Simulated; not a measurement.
In II, 48 electrons, occupied as [Kr] 4d9 5s2 5d1 (not the ground configuration). All-electron calculation, scalar-relativistic Kohn-Sham, r2SCAN, spin-polarised, spherical densities, finite nucleus; open shells are filled with parallel spins first (spin-orbit coupling, left out, can overturn this in heavy ions); meta-GGA in the generalised Kohn-Sham scheme; Fermi nuclear charge, rms radius 4.6156 fm. Program: a radial shooting solver on a logarithmic mesh with Libxc functionals.

Normalised radial functions P(r) = r R(r), r in bohr:

r	4p down	5s down
0.001195	0.0012	0.0211
0.001633	0.0022	0.0277
0.002213	0.0037	0.0356
0.003024	0.0064	0.0457
0.004098	0.0110	0.0572
0.005599	0.0189	0.0705
0.007588	0.0320	0.0835
0.01037	0.0541	0.0946
0.01405	0.0882	0.0990
0.01919	0.1413	0.0907
0.02601	0.2135	0.0631
0.03554	0.3049	0.0097
0.04816	0.3915	-0.0627
0.06579	0.4315	-0.1353
0.08917	0.3546	-0.1611
0.1218	0.0983	-0.0935
0.1651	-0.2886	0.0646
0.2255	-0.6178	0.2209
0.3057	-0.5671	0.2053
0.4176	0.0004	-0.0449
0.566	0.7631	-0.3263
0.7732	1.1938	-0.3235
1.048	1.0193	0.0524
1.432	0.5430	0.5316
1.94	0.1852	0.7584
2.651	0.0361	0.6375
3.592	0.0041	0.3407
4.908	0.0002	0.1056
6.651	0.0000	0.0176
9.086	0.0000	0.0012
12.31	0.0000	0.0000
16.82	0.0000	0.0000

4p down: eigenvalue -97.564 eV, 2 radial nodes at r = 0.132, 0.418 bohr, <r> = 0.916 bohr, 90 % of the charge inside 1.35 bohr. 5s down: eigenvalue -19.819 eV, 4 radial nodes at r = 0.0372, 0.148, 0.400, 1.01 bohr, <r> = 2.31 bohr, 90 % of the charge inside 3.35 bohr.

Time and hardware: the run behind this took 0.21 s of wall time on one thread (processor not recorded).
